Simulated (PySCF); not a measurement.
Cost against size for one kind of job: GIAO PBE0/pcSseg-1 NMR shielding, non-relativistic, gas phase in PySCF; work: shieldings, ring-centre shieldings, charges and field gradients. Hardware: Arm Neoverse N1, one thread, on a shared host. Times come from a shared host and carry two figures at best. Peak memory is the resident size of the whole Python process, interpreter and libraries included.

| species (SMILES) | atoms | electrons | basis functions | SCF cycles | wall time | peak memory |
| --- | --- | --- | --- | --- | --- | --- |
| Cc1ccs[c]1[AlH2] | 14 | 66 | 168 | 14 | 38 s | 0.75 GiB |
| Cc1cs[c]([AlH2])c1 | 14 | 66 | 168 | 14 | 37 s | 0.75 GiB |
| [GeH3]/[CH]=C\c1ncon1 | 14 | 84 | 190 | 13 | 57 s | 0.99 GiB |
| [GeH3][O]c1ccnnc1 | 14 | 84 | 190 | 13 | ? | ? |
| CN[SiH2]c1cc(Cl)ccn1 | 19 | 90 | 229 | 14 | 94 s | 1.0 GiB |
| CC1([Si@@H](Br)[SiH2]O)CC1 | 19 | 106 | 229 | 12 | 1.7 min | 1.0 GiB |
| O=[C]1[GeH2][CH2]C=CO[C@@H]1CCl | 19 | 110 | 246 | 13 | ? | ? |

**Question.** Estimate the withheld figures.

**Answer.** `[GeH3][O]c1ccnnc1`: 59 s, 0.98 GiB; `O=[C]1[GeH2][CH2]C=CO[C@@H]1CCl`: 2.0 min, 1.2 GiB.

**Question.** Which species took longest, and how many times the shortest run?

**Answer.** `O=[C]1[GeH2][CH2]C=CO[C@@H]1CCl`, at 2.0 min: about 3.2 times the shortest (37 s).
